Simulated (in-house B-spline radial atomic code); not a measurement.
Successive ionisation energies of curium; each step leads to the configuration of the next row (after the last: [Kr] 4d6). Dirac energy differences include first-order Breit, QED and recoil terms. NIST's values go from ground level to ground level; the uncertainty of those that are theory runs from under 0.1 % in few-electron ions to several per cent in heavy many-electron ones. Computed with an all-electron radial atomic-structure program (B-spline basis): Dirac-Hartree-Fock, average of the configuration, finite nuclei.

| ion | configuration | ionisation energy (eV) | tabulated value (eV) | tabulated kind | computed minus tabulated (eV) | highest orbital | largest mean radius (bohr) |
| --- | --- | --- | --- | --- | --- | --- | --- |
| Cm48+ | [Kr] 4d10 4f2 | 2494.4 | 2490 | tabulated theory | 4 | 4f7/2 | 0.30892 |
| Cm49+ | [Kr] 4d10 4f1 | 2576.2 | 2580 | tabulated theory | -4 | 4f7/2 | 0.30744 |
| Cm50+ | [Kr] 4d10 | ? | ? | tabulated theory | ? | ? | ? |
| Cm51+ | [Kr] 4d9 | 3080.4 | 3050 | tabulated theory | 30 | 4d5/2 | 0.3047 |
| Cm52+ | [Kr] 4d8 | ? | ? | tabulated theory | ? | ? | ? |
| Cm53+ | [Kr] 4d7 | 3234.7 | 3207 | tabulated theory | 28 | 4d5/2 | 0.30222 |

Task: Fill in the row of Cm50+.

Result: ionisation energy (eV): 3004.1; tabulated value (eV): 2976; computed minus tabulated (eV): 28; highest orbital: 4d5/2; largest mean radius (bohr): 0.30596.

Task: Fill in the row of Cm52+.

Result: ionisation energy (eV): 3157.2; tabulated value (eV): 3125; computed minus tabulated (eV): 32; highest orbital: 4d5/2; largest mean radius (bohr): 0.30346.

Where a p, d or f electron is removed, the computed value is a mean over both j, so it misses the tabulated one by a part of the spin-orbit splitting; averaging over terms and missing correlation add to the gap, relatively most at low charge.

Time and hardware: 7 timed runs behind this took 0.68 to 0.83 s of wall time each (median 0.72 s), on one thread (processor not recorded).
